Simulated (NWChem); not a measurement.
# AlNH₅F; SMILES of its parts N.[F][AlH2]

```xyz
8

Al    -0.6408     0.2986     0.0004
H     -1.4150     0.1862     1.3950
H     -1.4133     0.1852    -1.3952
F      0.7183     1.3056     0.0009
N      0.4152    -1.4694     0.0018
H      1.0161    -1.5254    -0.8227
H     -0.1788    -2.3000     0.0073
H      1.0227    -1.5193     0.8217
```
Atoms are numbered in this order, from 1.

Program: NWChem. Pople sets run with spherical d functions. Geometry: optimised at PBE0/def2-SVP. Atomic charges in e: unrestrained fits to the electrostatic potential beside Mulliken populations; buried atoms are poorly determined by the fit.

For level Hartree-Fock/6-31G*:

```yaml
ESP Al1: 0.90
Mulliken Al1: 0.93
Mulliken F4: -0.64
ESP N5: -0.58
Mulliken N5: -1.09
```

### Question
What are these values for level B3LYP/def2-SVP?

### Answer
* **ESP Al1**: 0.79
* **Mulliken Al1**: 0.65
* **Mulliken F4**: -0.44
* **ESP N5**: -0.42
* **Mulliken N5**: -0.20
